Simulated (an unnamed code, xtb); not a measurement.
One start relaxed at several levels (xtb for GFN2-xTB, else the unnamed code in def2-TZVP; the unnamed code runs restricted): C2H11NSi2 (intended: SMILES C[SiH2]NC[SiH3]), force-field geometry of the drawing.

```xyz
16

C     -0.7871    -1.7402     2.0830
Si     0.2717    -0.6225     1.0288
N     -0.3870    -0.5875    -0.6484
C      0.4938     0.1411    -1.5695
Si     0.2949     2.0133    -1.4528
H     -0.3831    -1.7652     3.1158
H     -0.7802    -2.7646     1.6576
H     -1.8269    -1.3539     2.1014
H      0.2577     0.7299     1.6043
H      1.6487    -1.1383     1.0113
H     -1.3311    -0.1382    -0.6260
H      1.5593    -0.1357    -1.4132
H      0.2316    -0.1511    -2.6074
H      1.1115     2.6519    -2.4953
H     -1.1171     2.3708    -1.6529
H      0.7431     2.4897    -0.1365
```
Charge 0, spin multiplicity 1.

Bonds are judged by distance (1.2 times the sum of covalent radii, 1.32 for bridging hydrogen, 1.5 where pieces are held stiffly; atoms across a flat four-ring of two O, N, S or halogen bridges, and doubly bridged s-block atoms, are not joined).

| level | first stationary point | lowering from it (kcal/mol) | final structure | point group | C–N bonds (Å) | C–Si bonds (Å) | N–Si bonds (Å) | lowest mode (cm⁻¹) | rough cost (core-s, shared machine) |
|---|---|---|---|---|---|---|---|---|---|
| GFN2-xTB | minimum | 0.0 | same bonds | C1 | 1.449 | 1.892 to 1.910 | 1.715 | 52 | - |
| PBE | minimum | 0.0 | same bonds | C1 | 1.466 | 1.877 to 1.905 | 1.736 | 35 | 700 |
| PBE0 | very flat minimum (lowest mode 15 cm⁻¹; its symmetry is not resolved) | 0.0 | same bonds | C1 | 1.454 | 1.865 to 1.890 | 1.719 | 15 | 1000 |

PBE: Another start of this set ends 0.57 kcal/mol lower at this level (same bonds; that end against this one: another conformation, Si–C–N–Si torsions 157° against 101°; C1).
PBE0: Another start of this set ends 0.63 kcal/mol lower at this level (same bonds; that end against this one: another conformation, Si–C–N–Si torsions 156° against 110°; C1).
